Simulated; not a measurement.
Results of a calculation; reference values are marked as such.
Species: Np82+. Configuration: [Ne] 3s1 (the NIST ground configuration). Code: a radial shooting solver on a logarithmic mesh with Libxc functionals. Model: non-relativistic Kohn-Sham, LB94 model potential, spin-polarised, spherical densities, point nucleus; open shells are filled with parallel spins first (spin-orbit coupling, left out, can overturn this in heavy ions); relativity is left out, which matters for an element this heavy.

Unscreened Slater integrals over Kohn-Sham orbitals (eV). They are taken over the spin-up orbitals.

| integral | value |
|---|---|
| F0(3s,3s) | 157.65 |
| F0(3s,2p) | 206.18 |
| G1(3s,2p) | 22.104 |
| F0(3s,2s) | 200.38 |
| G0(3s,2s) | 17.461 |
| F0(3s,1s) | 235.83 |
| G0(3s,1s) | 12.947 |
| F0(2p,2p) | 438.41 |
| F2(2p,2p) | 210.98 |
| F0(2p,2s) | 393.83 |
| G1(2p,2s) | 217.27 |
| F0(2p,1s) | 589.51 |
| G1(2p,1s) | 117.88 |
| F0(2s,2s) | 366.60 |
| F0(2s,1s) | 512.10 |
| G0(2s,1s) | 51.703 |
| F0(1s,1s) | 1572.1 |

Time and hardware: the calculation behind this took 0.14 s on one thread (processor not recorded).
